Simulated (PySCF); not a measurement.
C5H13N2, doublet, at a GFN2-xTB geometry. Base run: HF/STO-3G (PySCF).

Geometry (Å):
```xyz
20

C      2.9240    -0.4324    -0.8906
N      2.2746     0.2380     0.1651
C      0.9807     0.6992    -0.0815
C     -0.0904    -0.3927     0.2860
N     -1.4126     0.1163     0.0589
C     -2.0028     0.7500     1.2134
C     -2.3152    -0.7787    -0.6255
H      2.5055    -0.2250    -1.8881
H      3.9843    -0.1659    -0.8710
H      2.8787    -1.5180    -0.7188
H      0.7909     1.5612     0.5652
H      0.7949     0.9752    -1.1340
H      0.0947    -1.2581    -0.3526
H      0.0802    -0.6842     1.3293
H     -2.9080     1.2756     0.9110
H     -1.3016     1.4742     1.6231
H     -2.2628     0.0291     2.0038
H     -2.5929    -1.6535    -0.0176
H     -1.8512    -1.1272    -1.5467
H     -3.2245    -0.2357    -0.8822
```
Charge 0, spin multiplicity 2.
Orbitals are unrestricted.
All else is at PySCF's defaults.

Each row names what was changed in the base input (with any setting that the change needs).

```
change                                 E (Eh)  HOMO (eV)  dipole (D)  <S^2>  core-seconds (rough)
---------------------------------  ----------  ---------  ----------  -----  --------------------
base                               -302.03321      -7.35        1.56  0.760                   0.9
functional = pbe0                  -303.64091      -3.28        1.68  0.753                    10
functional = m062x                 -303.94631      -4.74        1.66  0.753                    20
functional = camb3lyp              -303.77482      -4.66        1.67  0.753                    20
functional = lc_wpbe               -303.80381      -6.05        1.67  0.753                    30
functional = bhandhlyp             -303.80491      -4.86        1.63  0.754                    10
functional = revpbe                -303.88695      -1.79        1.85  0.752                    10
functional = o3lyp                 -303.92667      -2.55        1.75  0.753                    10
functional = pw6b95                -304.36171      -3.52        1.70  0.753                    20
functional = scan                  -303.85087      -2.10        1.73  0.755                    30
functional = tpssh                 -304.05442      -2.58        1.70  0.753                    20
functional = mn12l                 -302.79684      -2.15        1.70  0.753                    20
functional = pbe; dispersion = d4  -303.56214      -1.75        1.90  0.752                    10
```

Total energies compare only within one method and basis.

Open shells are given as the SCF converged; they aren't shown to be the lowest states, and a large step between rows can be another state.
